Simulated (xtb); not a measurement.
Na2, singlet, from a rough starting geometry (GFN-xTB shapes and energies of metal compounds can be far from the true ones).

Input for xtb:
```
$ xtb mol.xyz --gfn 2 --opt vtight --json

# file mol.xyz
2

Na    -0.00453110    -0.04868474    -1.38662814
Na    -0.05038342     0.02647249     1.31911101
```

Problem. What is the computed total energy at the end of the optimisation (xtb with GFN2-xTB)?

Solution. -0.4157 Eh

Problem. Estimate the HOMO-LUMO gap that GFN2-xTB returns for this input.

Solution. 2.41 eV
